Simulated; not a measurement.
```yaml
crystal:
  periodic: [false, false, false]
  atoms:
    - {symbol: Gd, position_ang: [-0.032330, 0.030884, -0.055160]}
    - {symbol: N, position_ang: [0.697305, -0.320318, 2.198359]}
    - {symbol: C, position_ang: [1.956314, 0.001606, 1.961036]}
    - {symbol: N, position_ang: [2.268589, 0.330656, 0.737821]}
    - {symbol: H, position_ang: [0.552118, -0.618854, 3.205803]}
    - {symbol: H, position_ang: [2.807886, -0.016448, 2.776135]}
    - {symbol: H, position_ang: [3.246219, 0.655927, 0.613825]}
    - {symbol: N, position_ang: [-2.244519, 0.711346, 0.332029]}
    - {symbol: C, position_ang: [-1.968480, 2.006243, 0.020073]}
    - {symbol: N, position_ang: [-0.791162, 2.210351, -0.391548]}
    - {symbol: H, position_ang: [-3.274728, 0.584558, 0.644992]}
    - {symbol: H, position_ang: [-2.790012, 2.734264, -0.078664]}
    - {symbol: H, position_ang: [-0.602820, 3.225955, -0.609321]}
    - {symbol: N, position_ang: [-0.354645, -2.251513, -0.711606]}
    - {symbol: C, position_ang: [0.031008, -1.978975, -1.974267]}
    - {symbol: N, position_ang: [0.366459, -0.673132, -2.253141]}
    - {symbol: H, position_ang: [-0.601634, -3.244188, -0.527312]}
    - {symbol: H, position_ang: [0.010884, -2.732874, -2.816123]}
    - {symbol: H, position_ang: [0.620177, -0.584268, -3.288001]}
basis:
  gaussian: {orbitals: def2-mTZVP}
total_charge: 1
hamiltonian: {xc: {name: CAM-B3LYP}}
scf: {omitted_lower_state_checks: [starts]}
```

```sh
$ dft run in.yaml --threads 4 --pin off --events-out ev --progress --plain --max-ram 6963MiB
```

It prints (some lines left out):

```
Functional definition: CAM-B3LYP
basis functions trapped inside cores are left out: 1
2583 factors; their error is unknown
584 factors; integrals over basis functions are off by at most 1.4e-5 eV
mean field evaluation 1: about -32952.2541 eV, gradient 1.9e2 eV
mean field evaluation 2: about -31552.3624 eV, gradient 1.3e3 eV
mean field evaluation 4: about -32704.0765 eV, gradient 5.7e2 eV
mean field evaluation 8: about -33010.2606 eV, gradient 1.1e1 eV
mean field evaluation 16: about -33012.6293 eV, gradient 4.8e-1 eV
mean field evaluation 32: about -33012.7048 eV, gradient 2.6e-2 eV
mean field -33012.70485515 eV, -1213.1945266118 hartree, gradient 8.1e-6 eV, S^2 0.000000; 0 other end points of the search recorded, 0 dependent functions left out
reference -33012.70505592 eV, -1213.1945339900 hartree; 52, 52 occupied and 214, 214 virtual orbitals, 2583 factors
Total energy: -33012.70505592 eV, -1213.1945339900 hartree
Checks for a lower state left out: starts
```

Run time 3.1 min (4 threads of Arm Neoverse V1 on a shared host), peak host memory 2.2 GiB.

In the def2 sets Gd takes a core potential; there is no spin–orbit coupling. This restricted singlet of an open-shell metal wasn't tested against broken symmetry or higher spin.
